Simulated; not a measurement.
All-electron atom: Es3+ in [Rn] 5f9.75 6f0.25 (fractional occupations, a model configuration).

Method: scalar-relativistic Kohn-Sham, r2SCAN, spin-polarised, spherical densities, finite nucleus; open shells are filled with parallel spins first (spin-orbit coupling, left out, can overturn this in heavy ions); meta-GGA in the generalised Kohn-Sham scheme; Fermi nuclear charge, rms radius 5.85 fm (estimated from 0.836 A^(1/3) + 0.57 fm); computed with a radial shooting solver on a logarithmic mesh with Libxc functionals.

Energy parts (eV):
| part | energy |
|---|---|
| total | -919657.53 |
| kinetic | 1117686.56 |
| electron-nucleus | -2358327.94 |
| Hartree | 335658.17 |
| exchange-correlation | -14674.32 |

Orbitals (lengths in bohr, moments of r in powers of bohr; <r^-3> diverges for s and p1/2):
\begin{tabular}{lrrrrr}
orbital & occ. & eigenvalue (eV) & <r^-3> & <1/r> & <r> \\ \hline
1s down & 1 & -139169.1 & - & 140.8 & 0.01220 \\
1s up & 1 & -139169.1 & - & 140.8 & 0.01220 \\
2s down & 1 & -26847.94 & - & 33.28 & 0.05114 \\
2s up & 1 & -26847.94 & - & 33.28 & 0.05114 \\
2p up & 3 & -21684.90 & 65370 & 26.56 & 0.04873 \\
2p down & 3 & -21684.89 & 65370 & 26.56 & 0.04873 \\
3s up & 1 & -6975.785 & - & 12.18 & 0.1321 \\
3s down & 1 & -6974.901 & - & 12.18 & 0.1321 \\
3p up & 3 & -5562.483 & 16360 & 10.32 & 0.1381 \\
3p down & 3 & -5561.540 & 16360 & 10.32 & 0.1381 \\
3d up & 5 & -4468.600 & 1684 & 9.471 & 0.1263 \\
3d down & 5 & -4467.878 & 1685 & 9.472 & 0.1263 \\
4s up & 1 & -1883.816 & - & 5.332 & 0.2839 \\
4s down & 1 & -1883.420 & - & 5.330 & 0.2840 \\
4p up & 3 & -1422.197 & 4475 & 4.601 & 0.3089 \\
4p down & 3 & -1421.965 & 4472 & 4.599 & 0.3089 \\
4d up & 5 & -1003.406 & 426.7 & 4.147 & 0.3195 \\
4d down & 5 & -1003.099 & 426.4 & 4.147 & 0.3195 \\
4f up & 7 & -578.0339 & 97.91 & 3.804 & 0.3101 \\
4f down & 7 & -577.3228 & 97.86 & 3.804 & 0.3101 \\
5s up & 1 & -458.0800 & - & 2.444 & 0.5804 \\
5s down & 1 & -455.7133 & - & 2.453 & 0.5789 \\
5p up & 3 & -311.7589 & 1125 & 2.086 & 0.6563 \\
5p down & 3 & -308.4940 & 1136 & 2.094 & 0.6545 \\
5d up & 5 & -168.8947 & 90.78 & 1.757 & 0.7571 \\
5d down & 5 & -165.0518 & 91.60 & 1.762 & 0.7559 \\
6s up & 1 & -91.7559 & - & 1.057 & 1.258 \\
6s down & 1 & -88.9577 & - & 1.043 & 1.272 \\
6p up & 3 & -55.8405 & 188.6 & 0.8348 & 1.548 \\
6p down & 3 & -54.0776 & 179.5 & 0.8202 & 1.570 \\
5f up & 7 & -37.8757 & 11.50 & 1.234 & 1.069 \\
5f down & 2.75 & -34.3096 & 11.24 & 1.217 & 1.091 \\
6f up & 0.25 & -9.8697 & 0.2740 & 0.2358 & 5.047 \\
\end{tabular}

The highest occupied level is 6f up at -9.870 eV. Summed over all electrons, <r^2> = 54.65 bohr^2, which gives a Langevin (diamagnetic) susceptibility term of -43.3 x 10^-6 cm^3/mol.

Cost: the run behind this took 0.44 s on one thread (processor not recorded).
